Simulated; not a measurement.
Reactions of CH7ClSiSn (`[CH3][SnH]([SiH3])[Cl]`).

Program: an electronic-structure code. Geometries: PBE0-D4/def2-TZVP. ΔE: electronic, gas phase. CCSD(T)/CBS adds triple-zeta CCSD(T) − MP2 to the extrapolated MP2 energy (def2 sets, frozen cores). Functionals use def2-TZVPP. def2 core potentials past Kr. For Cd, Ge, Sb, Sc, Sn outer-core shells are correlated without core-valence functions, which leaves a few kJ/mol of doubt a bond. Scalar relativity is left out up to krypton. Each species was taken in one conformer, which may not be the lowest.

```csv
reaction,ωB97M-V (eV),ωB97X-V (eV),HF/CBS(def2) (eV)
`[CH3][SnH]([SiH3])[Cl]` + `COB(O)F` → `COB(F)O[SiH3]` + `[CH3][SnH2][Cl]`,-0.63,-0.63,-0.90
`[CH3][SnH]([SiH3])[Cl]` + `CC[SiH2]S` → `CCC[SiH2]S` + `[SiH3][SnH2][Cl]`,0.31,0.29,0.27
`[CH3][SnH]([SiH3])[Cl]` + `[CH]1=[CH][GeH2]1` → `[SiH3][C]1=[CH][GeH2]1` + `[CH3][SnH2][Cl]`,0.06,0.07,-0.01
`[CH3][SnH]([SiH3])[Cl]` + `[OH][Cd][Cl]` → `[SiH3][O][Cd][Cl]` + `[CH3][SnH2][Cl]`,-0.81,-0.81,-1.14
`[CH3][SnH]([SiH3])[Cl]` + `C[O][GeH]([SH])[Cl]` → `C[O][GeH]([Cl])[S]C` + `[SiH3][SnH2][Cl]`,0.44,0.42,0.41
`[CH3][SnH]([SiH3])[Cl]` + `[F][SbH][SiH3]` → `[F][Sb]([SiH3])[SiH3]` + `[CH3][SnH2][Cl]`,-0.05,-0.05,-0.02
`[CH3][SnH]([SiH3])[Cl]` + `[OH][Sc]([F])[Cl]` → `[F][Sc]([Cl])[O][SiH3]` + `[CH3][SnH2][Cl]`,-0.80,-0.80,-1.13
`[CH3][SnH]([SiH3])[Cl]` + `[OH][AlH][CH2]F` → `F[CH2][AlH][O][SiH3]` + `[CH3][SnH2][Cl]`,-0.81,-0.81,-1.13
```

**Question.** Give the CCSD(T)/CBS values in the same order. (Best estimate.)

**Answer.** The program gave: -0.59, 0.36, 0.08, -0.75, 0.49, -0.05, -0.81, -0.77 eV.

Largest T1 diagnostic: 0.016, for `[OH][Sc]([F])[Cl]`.

Wall times of runs on species here (4 to 15 atoms): PBE0-D4/def2-TZVPP single point (19 runs), 1.4 to 6.5 s each on 2 to 4 threads, plus one NVIDIA H100 GPU for 2 of the runs; PBE0-D4/def2-TZVP vibrational analysis (14 runs), 23 s to 6 min each on 2 to 4 threads, plus one NVIDIA H100 GPU for one of the runs. They ran on various AMD EPYC, Arm Neoverse and Intel Xeon processors (where recorded). Some hosts and some GPUs were shared, so the times are rough. The program was a development build.
